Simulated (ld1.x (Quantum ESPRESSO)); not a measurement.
## Pseudopotential generation for V (Z = 23): TM, PBE, fully relativistic.

ld1.x (Quantum ESPRESSO) 7.5 was run on this input:

```
&input
   title='V', zed=23., rel=2, dft='PBE', iswitch=3,
   config='[Ar] 3d3 4s1.5 4p0.5', rel_dist='average',
   nld=5, rlderiv=2.60, eminld=-5.0, emaxld=5.0, deld=0.02
 /
 &inputp
   pseudotype=2, tm=.true., lloc=-2, rcloc=2.20,
   nlcc=.false.,
   file_pseudopw='V.UPF', file_wfcaegen='ae.wfc', file_wfcncgen='nc.wfc', file_beta='beta', file_chi='chi'
 /
3
4S  1  0   1.50   0.00  2.40  2.40  0.0
3P  2  1   6.00   0.00  1.25  1.25  0.0
3D  3  2   3.00   0.00  1.60  1.60  0.0
 &test
   configts(1)='3p6 3d3 4s1.5 4p0.5'
 /
```

Command:

```bash
ld1.x < V.in > V.out
```

Output (shortened: banner, matrices, multipoles, cross overlaps and the repeated all-electron block are left out):

```
Program LD1 v.7.5
     --------------------------- All-electron run ----------------------------

     V
     dirac relativistic calculation

     atomic number is 23.00
     dft =PBE   lsd =0 sic =0 latt =0  beta=0.20 tr2=1.0E-14
     Exchange-correlation= PBE
                           (   1   4   3   4   0   0   0)
     mesh =1181 r(mesh) = 100.93793 a.u. xmin = -7.00 dx = 0.01250
     1 Ry =  13.60569312 eV, c = 137.03599908

     n l j   nl                  e(Ry)          e(Ha)          e(eV)
     Spin orbit split results
     1 0 0.5 1S 1( 2.00)      -394.2802      -197.1401     -5364.4548
     2 0 0.5 2S 1( 2.00)       -44.3346       -22.1673      -603.2027
     2 1 0.5 2P 1( 2.00)       -37.3717       -18.6859      -508.4684
     2 1 1.5 2P 1( 4.00)       -36.8499       -18.4250      -501.3688
     3 0 0.5 3S 1( 2.00)        -5.2151        -2.6076       -70.9556
     3 1 0.5 3P 1( 2.00)        -3.3311        -1.6656       -45.3226
     3 1 1.5 3P 1( 4.00)        -3.2700        -1.6350       -44.4912
     3 2 1.5 3D 1( 1.20)        -0.4333        -0.2167        -5.8955
     3 2 2.5 3D 1( 1.80)        -0.4284        -0.2142        -5.8293
     4 0 0.5 4S 1( 1.50)        -0.3778        -0.1889        -5.1396
     4 1 0.5 4P 1( 0.17)        -0.1333        -0.0666        -1.8133
     4 1 1.5 4P 1( 0.33)        -0.1308        -0.0654        -1.7801
     Averaged results
     1 0     1S 1( 2.00)      -394.2802      -197.1401     -5364.4548
     2 0     2S 1( 2.00)       -44.3346       -22.1673      -603.2027
     2 1     2P 1( 6.00)       -37.0239       -18.5119      -503.7353
     3 0     3S 1( 2.00)        -5.2151        -2.6076       -70.9556
     3 1     3P 1( 6.00)        -3.2904        -1.6452       -44.7683
     3 2     3D 1( 3.00)        -0.4304        -0.2152        -5.8558
     4 0     4S 1( 1.50)        -0.3778        -0.1889        -5.1396
     4 1     4P 1( 0.50)        -0.1317        -0.0658        -1.7912

     final scf error:  2.7E-15 reached in  29 iterations

     Etot =   -1897.914769 Ry,    -948.957385 Ha,  -25822.445926 eV

     Ekin =    1918.295554 Ry,     959.147777 Ha,   26099.740626 eV
     Encl =   -4519.111788 Ry,   -2259.555894 Ha,  -61485.648174 eV
     Eh   =     793.128481 Ry,     396.564240 Ha,   10791.062717 eV
     Exc  =     -90.227016 Ry,     -45.113508 Ha,   -1227.601095 eV

     normalization and overlap integrals

     s(1S/1S) =  1.000000  <r> =   0.0664  <r2> =    0.0059  r(max) =   0.0435
     s(2S/2S) =  1.000000  <r> =   0.3080  <r2> =    0.1122  r(max) =   0.2565
     s(2P/2P) =  1.000000  <r> =   0.2722  <r2> =    0.0914  r(max) =   0.2074
     s(2P/2P) =  1.000000  <r> =   0.2749  <r2> =    0.0931  r(max) =   0.2100
     s(3S/3S) =  1.000000  <r> =   0.9484  <r2> =    1.0381  r(max) =   0.8204
     s(3P/3P) =  1.000000  <r> =   1.0108  <r2> =    1.2049  r(max) =   0.8411
     s(3P/3P) =  1.000000  <r> =   1.0193  <r2> =    1.2251  r(max) =   0.8517
     s(3D/3D) =  1.000000  <r> =   1.4290  <r2> =    2.7568  r(max) =   0.8954
     s(3D/3D) =  1.000000  <r> =   1.4350  <r2> =    2.7816  r(max) =   0.8954
     s(4S/4S) =  1.000000  <r> =   3.3104  <r2> =   12.6646  r(max) =   2.7237
     s(4P/4P) =  1.000000  <r> =   4.5857  <r2> =   24.9183  r(max) =   3.5859
     s(4P/4P) =  1.000000  <r> =   4.6252  <r2> =   25.3478  r(max) =   3.5859

     ------------------------ End of All-electron run ------------------------

     --------------------- Generating NC pseudopotential ---------------------

      Generating local potential from pseudized AE potential:
      Matching radius rcloc =   2.2000
      Enforcing V''(0)=0 (lloc=-2)

      Local pseudo, rcloc= 2.202 Estimated cut-off energy=     6.81 Ry

     Fully relativistic calculation: |psi|^2

     Wfc 4S LC norm =  0.99997486 SC norm =  0.00002268 missing  0.00000246

     Wfc 3P LC norm =  0.99978211 SC norm =  0.00021787 missing  0.00000003

     Wfc 3P LC norm =  0.99978496 SC norm =  0.00021496 missing  0.00000007

     Wfc 3D LC norm =  0.99987915 SC norm =  0.00012083 missing  0.00000001

     Wfc 3D LC norm =  0.99987987 SC norm =  0.00011846 missing  0.00000167

      Wfc   4S  rcut= 2.374  Using Troullier-Martins method

      Wfc   3P  rcut= 1.239  Using Troullier-Martins method

      Wfc   3P  rcut= 1.239  Using Troullier-Martins method

      Wfc   3D  rcut= 1.591  Using Troullier-Martins method

      Wfc   3D  rcut= 1.591  Using Troullier-Martins method

     ------------------- End of pseudopotential generation -------------------

     Computing logarithmic derivative in   2.60720
     Message from routine run_pseudo:
     Warning: convergence not achieved
     Computing logarithmic derivative in   2.60720
     Computing the partial wave expansion
     R is outside the sphere for l=    0 j= 0.50
     R is outside the sphere for l=    1 j= 0.50
     R is outside the sphere for l=    1 j= 1.50
     R is outside the sphere for l=    2 j= 1.50
     R is outside the sphere for l=    2 j= 2.50

     ---------------------- Testing the pseudopotential ----------------------

     V
     dirac relativistic calculation

     atomic number is 23.00   valence charge is 11.00
     dft =PBE   lsd =0 sic =0 latt =0  beta=0.20 tr2=1.0E-14
     mesh =1181 r(mesh) = 100.93793 xmin = -7.00 dx = 0.01250

     n l  j  nl             e AE (Ry)       e PS (Ry)    De AE-PS (Ry)
     2 1 0.5 3P   1( 2.00)       -3.33115       -3.33115        0.00001
     2 1 1.5 3P   1( 4.00)       -3.27004       -3.27008        0.00004
     3 2 1.5 3D   1( 1.20)       -0.43331       -0.43330       -0.00001
     3 2 2.5 3D   1( 1.80)       -0.42844       -0.42845        0.00001
     1 0 0.5 4S   1( 1.50)       -0.37776       -0.37776        0.00000
     3 1 0.5 4P   1( 0.17)       -0.13328       -0.11984       -0.01343  !
     3 1 1.5 4P   1( 0.33)       -0.13084       -0.11809       -0.01275  !

     eps = 9.2E-11  iter =201

     Etot =   -1897.914769 Ry,    -948.957385 Ha,  -25822.445926 eV
     Etotps =   -94.870251 Ry,     -47.435125 Ha,   -1290.775515 eV

     Ekin =      56.369917 Ry,      28.184959 Ha,     766.951794 eV
     Encl =    -164.414988 Ry,     -82.207494 Ha,   -2236.979875 eV
     Ehrt =      76.922562 Ry,      38.461281 Ha,    1046.584779 eV
     Ecxc =     -12.502050 Ry,      -6.251025 Ha,    -170.099055 eV
     Epseu=     -51.245692 Ry,     -25.622846 Ha,    -697.233157 eV

     ---------------------- End of pseudopotential test ----------------------
```

Generation and configuration tests took about 3.5 s on one core of a shared server CPU.
